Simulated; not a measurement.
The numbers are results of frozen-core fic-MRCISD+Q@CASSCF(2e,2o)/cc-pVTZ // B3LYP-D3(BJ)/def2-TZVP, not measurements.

Input:
```yaml
crystal:
  periodic: [false, false, false]
  atoms:
    - { symbol: B, position_ang: [-0.063982, 0.502577, 0.0] }
    - { symbol: O, position_ang: [1.066108, -0.221427, 0.0] }
    - { symbol: H, position_ang: [-1.002126, -0.28115, 0.0] }
basis:
  gaussian: { orbitals: cc-pVTZ }
correlation:
  method: fic_mrcisd_q
  active_space: { window: { electrons: 2, orbitals: 2 } }
magnetization:
  spin_polarized: false
  initial_magnetization: 2
```

Output:

```
Functional definition: HF
441 factors; integrals over basis functions are off by at most 1.1e-3 eV
mean field evaluation 1: about -2719.4295 eV, gradient 2.3e1 eV
mean field evaluation 2: about -2719.4317 eV, gradient 2.3e1 eV
mean field evaluation 4: about -2722.3923 eV, gradient 5.1e0 eV
mean field evaluation 8: about -2723.0819 eV, gradient 3.8e-1 eV
mean field evaluation 16: about -2721.4382 eV, gradient 1.1e1 eV
mean field evaluation 32: about -2722.9577 eV, gradient 1.6e0 eV
mean field -2723.08943294 eV, -100.0716908841 hartree, gradient 2.3e-6 eV, S^2 2.000000; 7 other end points of the search recorded, 0 dependent functions left out
reference -2723.08943294 eV, -100.0716908841 hartree; 8, 6 occupied and 66, 68 virtual orbitals, 441 factors
state -2723.08943294 eV, -100.0716908841 hartree
contracted CI cycle   1: correlation 0.00000000 eV, 0.0000000000 hartree, residual 3.30e1 eV
contracted CI cycle   2: correlation -7.18789823 eV, -0.2641503879 hartree, residual 4.11e0 eV
contracted CI cycle   3: correlation -7.36706669 eV, -0.2707347072 hartree, residual 1.31e0 eV
contracted CI cycle   4: correlation -7.38807791 eV, -0.2715068552 hartree, residual 5.04e-1 eV
contracted CI cycle   5: correlation -7.39237507 eV, -0.2716647731 hartree, residual 2.60e-1 eV
contracted CI cycle   6: correlation -7.39326052 eV, -0.2716973127 hartree, residual 9.79e-2 eV
contracted CI cycle   7: correlation -7.39340856 eV, -0.2717027532 hartree, residual 4.27e-2 eV
contracted CI cycle   8: correlation -7.39343541 eV, -0.2717037400 hartree, residual 1.74e-2 eV
contracted CI cycle   9: correlation -7.39343969 eV, -0.2717038971 hartree, residual 6.92e-3 eV
contracted CI cycle  10: correlation -7.39344049 eV, -0.2717039266 hartree, residual 3.20e-3 eV
contracted CI cycle  11: correlation -7.39344065 eV, -0.2717039325 hartree, residual 1.39e-3 eV
state -2723.08943294 eV, -100.0716908841 hartree; corrected -2731.09244837 eV, -100.3657962765 hartree
Total energy: -2731.09244837 eV, -100.3657962765 hartree
```
